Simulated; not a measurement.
Nudged elastic band run: AsBFH5OSi

Input file:

```yaml
crystal:
  periodic: [false, false, false]
  atoms:
    - { symbol: O, position_ang: [-2.483039, 0.784716, 0.1819] }
    - { symbol: Si, position_ang: [-1.192408, -0.312644, 0.305712] }
    - { symbol: B, position_ang: [0.63623, 0.544967, -0.080206] }
    - { symbol: F, position_ang: [0.704208, 1.861988, -0.358386] }
    - { symbol: As, position_ang: [2.427493, -0.470715, 0.110045] }
    - { symbol: H, position_ang: [-2.30457, 1.648327, 0.594046] }
    - { symbol: H, position_ang: [-1.12756, -0.984698, 1.663654] }
    - { symbol: H, position_ang: [-1.477111, -1.390974, -0.704171] }
    - { symbol: H, position_ang: [3.008674, 0.046412, -1.216294] }
    - { symbol: H, position_ang: [1.891084, -1.778679, -0.4934] }
basis:
  gaussian: { orbitals: def2-SVP }
hamiltonian:
  xc: revpbe
neb:
  order_check: false
  images: 7
  f_tol: 0.2
  max_iterations: 60
  final_atoms:
    - { symbol: O, position_ang: [-2.28459853, 0.52146877, 0.21590931] }
    - { symbol: Si, position_ang: [-0.98043593, -1.13532954, 0.21092621] }
    - { symbol: B, position_ang: [0.55447565, 0.17848912, -0.0389547] }
    - { symbol: F, position_ang: [0.22392526, 1.46964617, -0.41804787] }
    - { symbol: As, position_ang: [2.58569202, -0.16661309, 0.19311036] }
    - { symbol: H, position_ang: [-1.69225306, 1.28609497, 0.01662957] }
    - { symbol: H, position_ang: [-0.87242162, -1.12739473, 1.74573857] }
    - { symbol: H, position_ang: [-2.8610071, 0.43430026, -0.56893006] }
    - { symbol: H, position_ang: [2.93198366, 0.16521021, -1.27256096] }
    - { symbol: H, position_ang: [2.47764065, -1.67717215, -0.08092044] }
  initial_path:
    images:
      - { positions_ang: [[-2.483039, 0.784716, 0.1819], [-1.192408, -0.312644, 0.305712], [0.63623, 0.544967, -0.080206], [0.704208, 1.861988, -0.358386], [2.427493, -0.470715, 0.110045], [-2.30457, 1.648327, 0.594046], [-1.12756, -0.984698, 1.663654], [-1.477111, -1.390974, -0.704171], [3.008674, 0.046412, -1.216294], [1.891084, -1.778679, -0.4934]] }
      - { positions_ang: [[-2.37426461, 0.68596575, 0.02364437], [-1.11071334, -0.34461566, 0.31611776], [0.66482154, 0.55583481, 0.01458926], [0.7530029, 1.87599533, -0.04228204], [2.43361967, -0.39889914, -0.0670424], [-2.30262889, 1.54030176, 0.47579345], [-1.15416395, -0.90623602, 1.68419774], [-1.48182244, -1.22381787, -0.70777261], [2.66796431, -0.11428401, -1.36342583], [1.98718582, -1.72154495, -0.33091971]] }
      - { positions_ang: [[-2.26549022, 0.58721549, -0.13461125], [-1.02901868, -0.37658731, 0.32652352], [0.69341308, 0.56670261, 0.10938453], [0.80179779, 1.89000266, 0.27382193], [2.43974634, -0.32708328, -0.24412981], [-2.30068779, 1.43227653, 0.3575409], [-1.1807679, -0.82777403, 1.70474149], [-1.48653387, -1.05666174, -0.71137422], [2.32725461, -0.27498003, -1.51055766], [2.08328763, -1.6644109, -0.16843941]] }
      - { positions_ang: [[-2.15671583, 0.48846524, -0.29286688], [-0.94732402, -0.40855897, 0.33692927], [0.72200462, 0.57757042, 0.20417979], [0.85059269, 1.90400998, 0.58992589], [2.44587302, -0.25526742, -0.42121721], [-2.29874668, 1.32425129, 0.23928836], [-1.20737186, -0.74931205, 1.72528523], [-1.49124531, -0.88950561, -0.71497583], [1.98654492, -0.43567604, -1.65768949], [2.17938945, -1.60727685, -0.00595912]] }
      - { positions_ang: [[-2.04794144, 0.38971498, -0.45112251], [-0.86562936, -0.44053062, 0.34733503], [0.75059616, 0.58843822, 0.29897505], [0.89938759, 1.91801731, 0.90602985], [2.45199969, -0.18345156, -0.59830462], [-2.29680557, 1.21622605, 0.12103581], [-1.23397581, -0.67085007, 1.74582898], [-1.49595674, -0.72234948, -0.71857745], [1.64583522, -0.59637205, -1.80482132], [2.27549126, -1.5501428, 0.15652118]] }
      - { positions_ang: [[-2.10710571, 0.42265343, -0.28436455], [-0.894331, -0.61423035, 0.31323283], [0.70156603, 0.48595095, 0.21449261], [0.73052201, 1.80592453, 0.57501042], [2.48542277, -0.17924194, -0.40045087], [-2.14566744, 1.23369328, 0.09493425], [-1.14358726, -0.78498623, 1.74580637], [-1.83721933, -0.43318704, -0.6811656], [1.96737233, -0.40597649, -1.67175623], [2.32602861, -1.58190014, 0.09716077]] }
      - { positions_ang: [[-2.16626998, 0.45559188, -0.1176066], [-0.92303264, -0.78793008, 0.27913062], [0.6525359, 0.38346367, 0.13001017], [0.56165642, 1.69383174, 0.24399099], [2.51884586, -0.17503232, -0.20259713], [-1.99452932, 1.25116051, 0.06883269], [-1.05319872, -0.8991224, 1.74578377], [-2.17848192, -0.14402461, -0.64375375], [2.28890944, -0.21558092, -1.53869114], [2.37656595, -1.61365747, 0.03780037]] }
      - { positions_ang: [[-2.22543426, 0.48853033, 0.04915136], [-0.95173428, -0.96162981, 0.24502842], [0.60350577, 0.2809764, 0.04552774], [0.39279084, 1.58173895, -0.08702844], [2.55226894, -0.17082271, -0.00474338], [-1.84339119, 1.26862774, 0.04273113], [-0.96281017, -1.01325856, 1.74576117], [-2.51974451, 0.14513783, -0.60634191], [2.61044655, -0.02518536, -1.40562605], [2.4271033, -1.64541481, -0.02156003]] }
      - { positions_ang: [[-2.28459853, 0.52146877, 0.21590931], [-0.98043593, -1.13532954, 0.21092621], [0.55447565, 0.17848912, -0.0389547], [0.22392526, 1.46964617, -0.41804787], [2.58569202, -0.16661309, 0.19311036], [-1.69225306, 1.28609497, 0.01662957], [-0.87242162, -1.12739473, 1.74573857], [-2.8610071, 0.43430026, -0.56893006], [2.93198366, 0.16521021, -1.27256096], [2.47764065, -1.67717215, -0.08092044]] }
```

Command:

```bash
$ dft run input.yaml --threads 2 --pin off --max-ram 3072MiB --backend cpu --events-out ev --progress --plain --runs-dir out
```

Output, in part (warnings, iteration lines, the closing report on the highest movable image, with atoms numbered from 0):

```
NEB end point (image 0): max|allowed force component| = 1.216e-2 eV/Å (the criterion of neb.relax_end_points is 4.000e-2)
NEB end point (image 8): max|allowed force component| = 8.130e-3 eV/Å (the criterion of neb.relax_end_points is 4.000e-2)
NEB iter   1: max|band force component| = 1.467e1 eV/Å  barrier→ = 6.3955 eV  barrier← = 4.5251 eV  Δτ_max = 0.2000 Å  (252 SCF iters)
NEB iter   2: max|band force component| = 5.135e0 eV/Å  barrier→ = 4.0542 eV  barrier← = 2.1838 eV  Δτ_max = 0.2000 Å  (235 SCF iters)
NEB iter   3: max|band force component| = 1.999e0 eV/Å  barrier→ = 3.3961 eV  barrier← = 1.5257 eV  Δτ_max = 0.2000 Å  (238 SCF iters)
NEB iter   4: max|band force component| = 1.366e0 eV/Å  barrier→ = 3.1405 eV  barrier← = 1.2700 eV  Δτ_max = 0.2000 Å  (243 SCF iters)
NEB iter   5: max|band force component| = 1.287e0 eV/Å  barrier→ = 3.0451 eV  barrier← = 1.1747 eV  Δτ_max = 0.2000 Å  (211 SCF iters)
NEB iter   6: max|band force component| = 8.522e-1 eV/Å  barrier→ = 2.8827 eV  barrier← = 1.0123 eV  Δτ_max = 0.2000 Å  (219 SCF iters)
NEB iter   7: max|band force component| = 1.055e0 eV/Å  barrier→ = 2.6916 eV  barrier← = 0.8211 eV  Δτ_max = 0.2000 Å  (224 SCF iters)
NEB iter   8: max|band force component| = 4.708e-1 eV/Å  barrier→ = 2.8002 eV  barrier← = 0.9298 eV  CI = image 5  Δτ_max = 0.2000 Å  (223 SCF iters)
NEB iter   9: max|band force component| = 5.462e-1 eV/Å  barrier→ = 2.7402 eV  barrier← = 0.8698 eV  CI = image 5  Δτ_max = 0.1003 Å  (223 SCF iters)
NEB iter  10: max|band force component| = 4.894e-1 eV/Å  barrier→ = 2.7193 eV  barrier← = 0.8488 eV  CI = image 5  Δτ_max = 0.1007 Å  (206 SCF iters)
NEB iter  11: max|band force component| = 3.716e-1 eV/Å  barrier→ = 2.7123 eV  barrier← = 0.8419 eV  CI = image 5  Δτ_max = 0.1006 Å  (209 SCF iters)
NEB iter  12: max|band force component| = 2.890e-1 eV/Å  barrier→ = 2.7047 eV  barrier← = 0.8343 eV  CI = image 5  Δτ_max = 0.0997 Å  (208 SCF iters)
NEB iter  13: max|band force component| = 1.528e-1 eV/Å  barrier→ = 2.7012 eV  barrier← = 0.8307 eV  CI = image 5  Δτ_max = 0.0000 Å  (419 SCF iters)
Total energy: -74217.20993367 eV, -2727.4321588307 hartree
Atom 0 at    -2.479522     0.624920     0.467646 Å, force     0.103240     0.005915    -0.053475 eV/Å
Atom 1 at    -0.953771    -0.618866     0.275927 Å, force    -0.030604    -0.037256     0.012096 eV/Å
Atom 2 at     0.688730     0.475693    -0.067109 Å, force     0.052189     0.119795    -0.025323 eV/Å
Atom 3 at     0.550605     1.751682    -0.515429 Å, force     0.018140    -0.068480     0.027577 eV/Å
Atom 4 at     2.613241    -0.265810     0.100463 Å, force    -0.006434    -0.011182     0.020620 eV/Å
Atom 5 at    -2.188719     1.456019     0.027827 Å, force    -0.051621     0.024615     0.034855 eV/Å
Atom 6 at    -0.916620    -1.334137     1.603080 Å, force     0.007809     0.000798     0.027763 eV/Å
Atom 7 at    -2.353247    -0.259593    -0.484782 Å, force    -0.096661    -0.036047    -0.025381 eV/Å
Atom 8 at     2.936187    -0.140368    -1.399967 Å, force    -0.001198     0.002409    -0.005059 eV/Å
Atom 9 at     2.186116    -1.740840    -0.004755 Å, force     0.005140    -0.000567    -0.013674 eV/Å
Dipole moment:    -0.067996     0.132403    -0.136982 e Å
```

The run converged. The threshold of 0.2 eV/Å is loose, so the images may lie well off the minimum-energy path. Neighbouring images differ by up to 1.4 eV, so the band resolves the path poorly. The order of the stationary point at the top wasn't checked. The orbitals stay closed-shell, which can raise the energy where a bond breaks towards radicals; this wasn't checked here.

Final band (atoms are numbered from 1 in the order of the input):

```tsv
image	path coordinate (Å)	energy (eV)	Si2–H8 (Å)	O1–H8 (Å)
0	0.00	0.00	1.50	2.56
1	0.57	0.01	1.51	2.59
2	1.13	0.01	1.52	2.69
3	1.70	0.14	1.51	2.49
4	2.26	1.33	1.50	1.93
5	2.83	2.70	1.63	1.31
6	3.40	2.07	2.18	0.99
7	3.98	1.90	2.52	0.98
8	4.56	1.87	2.57	0.98
```

The run took 73 s on 2 threads of AMD EPYC 9R45 96-Core Processor (Zen 5), with other jobs on the host, peak memory 0.18 GiB.
